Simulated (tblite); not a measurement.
Species: C7H16Si2.
Cartesian coordinates in Å at the GFN2-xTB level; atoms count from 1:
```
atom  x, y, z in Å
C1     3.934   -0.821    0.467
C2     3.040    0.059    0.046
C3     1.738   -0.294   -0.531
C4     1.126    0.575   -1.604
C5     0.528    0.558   -0.234
C6    -0.815   -0.091    0.017
Si7   -0.868   -0.745    1.811
C8    -1.931    0.908   -0.316
Si9   -3.674    0.168   -0.465
H10    3.757   -1.882    0.402
H11    4.875   -0.519    0.892
H12    3.244    1.119    0.123
H13    1.563   -1.361   -0.617
H14    0.593    0.080   -2.402
H15    1.676    1.448   -1.923
H16    0.704    1.439    0.376
H17   -0.905   -0.941   -0.669
H18    0.354   -1.511    2.063
H19   -0.925    0.395    2.729
H20   -2.037   -1.603    2.004
H21   -1.685    1.385   -1.271
H22   -1.929    1.709    0.428
H23   -4.178   -0.265    0.839
H24   -4.568    1.191   -1.015
H25   -3.630   -0.976   -1.380
```

Method: GFN2-xTB as coded in tblite; computed harmonic values from a numerical Hessian at the method's own geometry, unscaled. Errors from tens to a few hundred cm⁻¹ against measured bands are possible. Modes of hydrogen on silicon can be 10 to 20 % off. One conformer, not necessarily the lowest.

Harmonic wavenumbers (cm⁻¹): 35.8, 52.7, 63.5, 88.4, 109.7, 130.6, 158.6, 202.9, 237.1, 261.4, 326.4, 379.2, 405.3, 458.7, 503.1, 525.6, 544.2, 572.3, 657.7, 697.6, 762.4, 774.3, 779.2, 785.2, 785.9, 793.7, 812.9, 818.8, 854.8, 876.2, 905.7, 943.4, 957.2, 1000.0, 1014.7, 1047.9, 1067.4, 1083.5, 1100.7, 1107.8, 1121.8, 1201.5, 1222.7, 1242.4, 1263.8, 1266.6, 1299.5, 1332.7, 1400.1, 1429.9, 1474.9, 1491.6, 1703.6, 2242.7, 2245.9, 2251.3, 2259.0, 2270.1, 2274.2, 2910.4, 2924.8, 2960.7, 3022.3, 3038.0, 3052.4, 3077.8, 3088.7, 3102.5, 3130.8.

A = 2184, B = 532.9, C = 452.4 MHz; mass 156.079 u (most abundant isotopes); point group C1, symmetry number 1.

**Question.** Zero-point energy?

**Answer.** ½Σν̃ = 42993 cm⁻¹ = 122.92 kcal/mol.

**Question.** Entropy at 273.15 K, 1 bar (ideal gas, RRHO, classical rotation)?

**Answer.** Translation 40.64, rotation 30.53, vibration 39.27: S = 110.4 cal/(mol K).

**Question.** And Cp and H(273.15 K) − H(0)?

**Answer.** Cp = 47.50 cal/(mol K), of which vibrations give 39.55 (their classical limit is 69 R = 137.1); H(273.15 K) − H(0) = 7.66 kcal/mol without the zero-point energy, 5.49 from vibrations.

**Question.** How do the functions run with temperature in this model?

**Answer.** 
| T (K) | S (cal/(mol K)) | Cp (cal/(mol K)) | H − H(0) (kcal/mol) | G − H(0) (kcal/mol) | ln q(vib) |
| --- | --- | --- | --- | --- | --- |
| 100 | 77.2 | 23.6 | 1.60 | -6.12 | 3.02 |
| 200 | 97.4 | 36.6 | 4.59 | -14.90 | 6.91 |
| 300 | 115.1 | 51.5 | 8.99 | -25.53 | 10.64 |
| 500 | 147.7 | 76.8 | 21.98 | -51.87 | 17.97 |
| 800 | 189.4 | 100.4 | 48.87 | -102.64 | 28.45 |
| 1000 | 212.9 | 110.5 | 70.01 | -142.92 | 34.92 |

q(vib) and H(0) count from the zero-point level.

**Question.** Which modes carry the vibrational entropy at 273.15 K?

**Answer.** 35.8 cm⁻¹: 5.31; 52.7 cm⁻¹: 4.54; 63.5 cm⁻¹: 4.17; 88.4 cm⁻¹: 3.52; 109.7 cm⁻¹: 3.10; 130.6 cm⁻¹: 2.77 cal/(mol K); the other 63 give 15.85 together.

**Question.** Blend soft modes into free rotors: weight 1/[1 + (100 cm⁻¹/ν̃)⁴] for the oscillator and the rest for a rotor with moment μB/(μ + B), μ = h/(8π²ν), B = 10⁻⁴⁴ kg m². What vibrational entropy results?

**Answer.** 35.28 cal/(mol K) in place of 39.27, which changes −T·S at 273.15 K by +1.09 kcal/mol.

Hindered rotation and anharmonicity are outside this model. Other conformers, if any are populated, would add a mixing term that is left out. The structure is chiral; the term R ln 2 for an equal mix with its mirror image is left out.

The GFN2-xTB harmonic vibrations run behind this (25 atoms in its input) took 2.5 s of wall time on one thread of Arm Neoverse N1, with a peak memory of 0.19 GiB. The host was shared with other jobs.
